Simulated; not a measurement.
Consider the substitution at a C–C bond: `C=C(F)C(F)(F)F` + H–F → `FC(F)(F)F` + `C=CF`.

Computed with an electronic-structure code on PBE0-D4/def2-TZVP structures; ΔE is electronic, products minus reactants. CCSD(T)/CBS adds triple-zeta CCSD(T) − MP2 to the extrapolated MP2 energy (def2 sets, frozen cores). This one scheme is used for every species.

```tsv
species	CCSD(T)/CBS(def2) energy (Eh)
`C=C(F)C(F)(F)F`	-514.49778
H–F	-100.39570
`FC(F)(F)F`	-437.22722
`C=CF`	-177.66469
```

(1) Work out ΔE.

Largest T1 diagnostic among the species: 0.012.

## Answers

(1) ΔE = (-437.22722) + (-177.66469) − (-514.49778) − (-100.39570) = 0.00157 Eh = +4.1 kJ/mol.

At CCSD(T), def2-SVP lies −28.9 kJ/mol from the extrapolated value and def2-TZVPP −6.7 kJ/mol. From BLYP to BHLYP (50 % exact exchange), in def2-TZVPP and without D4, ΔE moves by −4.1 kJ/mol.

Wall-clock times of runs on species here (2 to 9 atoms): CCSD(T)/def2-SVP single point (4 runs), 0.15 to 8 s each; PBE0-D4/def2-TZVP vibrational analysis (4 runs), 1.2 s to 1.9 min each. They ran on 2 to 4 threads (processor not recorded). The program was a development build.
